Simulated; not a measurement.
Reactions of C$_{2}$H$_{8}$BGa (`C[BH][GaH][CH3]`).

Isolated molecules relaxed with PBE0-D4/def2-TZVP; ΔE leaves out vibrations. CCSD(T)/CBS adds triple-zeta CCSD(T) − MP2 to the extrapolated MP2 energy (def2 sets, frozen cores). This one scheme is used for every species, atoms too. DFT in def2-TZVPP. B3LYP here is the variant with VWN-RPA as its local correlation; programs differ in this. Open shells (•) are unrestricted, without spin–orbit coupling. Spin–orbit coupling would lower the free atoms: a little for B, C; clearly for Ga. Elements past krypton have def2 core potentials. For Cd, Ga, In outer-core shells are correlated without core-valence functions, so the limit isn't a true one: a few kJ/mol of doubt a bond, and 10 to 20 or more in all where bonds break to atoms. Scalar relativity is left out up to krypton. One conformer a species, not always the lowest. Close contacts that the SMILES don't draw, and that count in the energies: O···Ga 2.20 Å in `[CH3][GaH][O]CO`.

```json
{"reaction": "`C[BH][GaH][CH3]` + `NCF` → `[CH3][GaH][NH]CF` + `BC`", "ωB97M-V (kJ/mol)": "-71", "B3LYP-D4 (kJ/mol)": "-70", "B2PLYP (kJ/mol)": "-74", "CCSD/CBS(def2) (kJ/mol)": "-72", "CCSD(T)/CBS(def2) (kJ/mol)": "-73"}
{"reaction": "`C[BH][GaH][CH3]` + `C=NCF` → `C=[N][GaH][CH3]` + `CBCF`", "ωB97M-V (kJ/mol)": "-76", "B3LYP-D4 (kJ/mol)": "-78", "B2PLYP (kJ/mol)": "-81", "CCSD/CBS(def2) (kJ/mol)": "-75", "CCSD(T)/CBS(def2) (kJ/mol)": "-75"}
{"reaction": "`C[BH][GaH][CH3]` + `OCO` → `[CH3][GaH][O]CO` + `BC`", "ωB97M-V (kJ/mol)": "-99", "B3LYP-D4 (kJ/mol)": "-93", "B2PLYP (kJ/mol)": "-99", "CCSD/CBS(def2) (kJ/mol)": "-95", "CCSD(T)/CBS(def2) (kJ/mol)": "-97"}
{"reaction": "`C[BH][GaH][CH3]` → B• + 2 C• + Ga• + 8 H•", "ωB97M-V (kJ/mol)": "4078", "B3LYP-D4 (kJ/mol)": "4074", "B2PLYP (kJ/mol)": "4035", "CCSD/CBS(def2) (kJ/mol)": "4032", "CCSD(T)/CBS(def2) (kJ/mol)": "4072"}
{"reaction": "`C[BH][GaH][CH3]` + H₂ → `[BH2][GaH][CH3]` + CH₄", "ωB97M-V (kJ/mol)": "-21", "B3LYP-D4 (kJ/mol)": "-22", "B2PLYP (kJ/mol)": "-27", "CCSD/CBS(def2) (kJ/mol)": "-26", "CCSD(T)/CBS(def2) (kJ/mol)": "-22"}
{"reaction": "`C[BH][GaH][CH3]` + `[NH2][InH2]` → `C[NH][InH2]` + `[BH2][GaH][CH3]`", "ωB97M-V (kJ/mol)": "91", "B3LYP-D4 (kJ/mol)": "87", "B2PLYP (kJ/mol)": "87", "CCSD/CBS(def2) (kJ/mol)": "88", "CCSD(T)/CBS(def2) (kJ/mol)": "88"}
{"reaction": "`C[BH][GaH][CH3]` + `[OH][Cd][SH]` → `C[S][Cd][OH]` + `[BH2][GaH][CH3]`", "ωB97M-V (kJ/mol)": "75", "B3LYP-D4 (kJ/mol)": "71", "B2PLYP (kJ/mol)": "72", "CCSD/CBS(def2) (kJ/mol)": "73", "CCSD(T)/CBS(def2) (kJ/mol)": "72"}
{"reaction": "`C[BH][GaH][CH3]` + H–F → `[CH3][GaH][F]` + `BC`", "ωB97M-V (kJ/mol)": "-129", "B3LYP-D4 (kJ/mol)": "-129", "B2PLYP (kJ/mol)": "-136", "CCSD/CBS(def2) (kJ/mol)": "-120", "CCSD(T)/CBS(def2) (kJ/mol)": "-118"}
{"reaction": "`C[BH][GaH][CH3]` + `C[SiH2]N` → `CBN[SiH2]C` + `[CH3][GaH2]`", "ωB97M-V (kJ/mol)": "-161", "B3LYP-D4 (kJ/mol)": "-159", "B2PLYP (kJ/mol)": "-157", "CCSD/CBS(def2) (kJ/mol)": "-152", "CCSD(T)/CBS(def2) (kJ/mol)": "-153"}
{"reaction": "`C[BH][GaH][CH3]` + H₂ → `C[BH][GaH2]` + CH₄", "ωB97M-V (kJ/mol)": "-39", "B3LYP-D4 (kJ/mol)": "-40", "B2PLYP (kJ/mol)": "-41", "CCSD/CBS(def2) (kJ/mol)": "-37", "CCSD(T)/CBS(def2) (kJ/mol)": "-33"}
```

Largest T1 diagnostic: 0.016, for `C[NH][InH2]`.

Wall-clock times of runs on species here (2 to 15 atoms): PBE0-D4/def2-TZVPP single point (22 runs), 0.05 to 3.9 s each on 2 to 4 threads; B3LYP-D4/def2-TZVPP single point (22 runs), 0.1 to 6 s each on 2 to 4 threads; B97M-V/def2-TZVPP single point (18 runs), 0.15 to 12 s each on 2 to 4 threads; PBE0-D4/def2-TZVP relaxation (22 runs), 0.15 to 47 s each on 2 to 4 threads; CCSD(T)/def2-TZVPP single point (22 runs), 0.1 s to 13 min each on 2 to 4 threads, plus one NVIDIA H100 GPU for 2 of the runs; PBE0-D4/def2-TZVP vibrational analysis (18 runs), 0.15 s to 3.6 min each on 2 to 4 threads. They ran on various AMD EPYC, Arm Neoverse and Intel Xeon processors (where recorded). Some hosts and some GPUs were shared, so the times are rough. The program was a development build.
